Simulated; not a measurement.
Problem. Spin polarisation of the 5f3 shell in U. Start: [Rn] 5f(up 1.5, down 1.5) 6d(up 0.5, down 0.5) 7s2; electrons of 5f are moved from spin down to spin up, other shells keep equal spins. Calculated with a radial shooting solver on a logarithmic mesh with Libxc functionals: scalar-relativistic Kohn-Sham, PBE, spin-polarised, spherical densities, finite nucleus; Fermi nuclear charge, rms radius of each element as measured or else 0.836 A^(1/3) + 0.57 fm. Estimate the energy gained and the exchange splitting at a moment of 3 Bohr magnetons.

Solution. At moment 3 the spin-polarisation energy is -1.183 eV and the 5f exchange splitting 1.574 eV, that is 0.525 eV per Bohr magneton; E = -I m^2/4 would give I = 0.526 eV.

Time and hardware: two timed runs behind this took 0.33 s of wall time each, on one thread (processor not recorded).
